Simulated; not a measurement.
Reactions of ClFHO2Ta (`[O]=[Ta]([OH])([F])[Cl]`).

Program: an electronic-structure code. Geometries: PBE0-D4/def2-TZVP. ΔE: electronic, gas phase. CBS: MP2 limit from def2 TZ/QZ plus the TZ coupled-cluster correction, frozen cores. This one scheme is used for every species. Functionals use def2-TZVPP. def2 core potentials past Kr. For Br, Ga, Sn, Ta outer-core shells are correlated without core-valence functions, which leaves a few kJ/mol of doubt a bond. Scalar relativity is left out up to krypton. Each species was taken in one conformer, which may not be the lowest.

| reaction | HF/CBS(def2) (kJ/mol) | ωB97M-V (kJ/mol) | CCSD(T)/CBS(def2) (kJ/mol) |
| --- | --- | --- | --- |
| `[O]=[Ta]([OH])([F])[Cl]` + `CC(C)(C)[O][Ga]([F])[Cl]` → `[O]=[Ta]([OH])([F])[F]` + `CC(C)(C)[O][Ga]([Cl])[Cl]` | -58 | -61 | -56 |
| `[O]=[Ta]([OH])([F])[Cl]` + `[Cl][Ga]([Cl])[Br]` → `[O]=[Ta]([OH])([Cl])[Cl]` + `[F][Ga]([Cl])[Br]` | 47 | 48 | 42 |
| `[O]=[Ta]([OH])([F])[Cl]` + `COCO` → `[O]=[Ta]([OH])([OH])[Cl]` + `COCF` | 34 | 37 | 36 |
| `[O]=[Ta]([OH])([F])[Cl]` + `[NH2][Ga]([NH2])[Br]` → `[NH2][Ta](=[O])([OH])[F]` + `[NH2][Ga]([Cl])[Br]` | -35 | -32 | -27 |
| `[O]=[Ta]([OH])([F])[Cl]` + `[OH][SnH2][SH]` → `[O]=[Ta]([OH])([OH])[F]` + `[SH][SnH2][Cl]` | -75 | -68 | -63 |

Largest T1 diagnostic: 0.020, for `[O]=[Ta]([OH])([F])[F]`.

Wall times of runs on species here: PBE0-D4/def2-TZVP vibrational analysis (13 runs), 14 s to 3.5 min each. They ran on 2 to 4 threads of various AMD EPYC, Arm Neoverse and Intel Xeon processors (where recorded), plus one NVIDIA H100 GPU for one of the runs. Some shared hosts and GPUs; development build.
